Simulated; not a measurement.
Results of a calculation; reference values are marked as such.
Isoelectronic series with 8 electrons, all held in the configuration [He] 2s2 2p4, which need not be the ground one along the series. Code: a radial shooting solver on a logarithmic mesh with Libxc functionals. Model: scalar-relativistic Kohn-Sham, PBEsol, spin-unpolarised, spherical densities, point nucleus. Total energies (hartree) and orbital eigenvalues (hartree):

| ion | E (hartree) | 2p | 2s |
|---|---|---|---|
| O | -74.74885 | -0.32980 | -0.87495 |
| S8+ | -365.67429 | -13.20165 | -15.02083 |
| Cr16+ | -884.67974 | -42.28005 | -45.58091 |
| Ge24+ | -1636.84736 | -87.65602 | -92.92208 |
| Zr32+ | -2629.92953 | -149.5973 | -157.7538 |
| Cd40+ | -3874.65318 | -228.4767 | -241.0929 |
| Ba48+ | -5385.3387 | -324.7700 | -344.3307 |
| Gd56+ | -7180.8505 | -439.0594 | -469.3416 |
| Hf64+ | -9286.0604 | -572.0405 | -618.6536 |
| Hg72+ | -11734.1681 | -724.5304 | -795.7211 |
| Ra80+ | -14570.5510 | -897.4786 | -1005.381 |
| Cm88+ | -17859.5738 | -1091.979 | -1254.669 |
| Rf96+ | -21697.7258 | -1309.281 | -1554.400 |
| Cn104+ | -26242.2880 | -1550.794 | -1922.647 |

Run times: 14 timed runs behind this needed 0.03 to 0.05 s of wall time each (median 0.04 s), on one thread (processor not recorded).
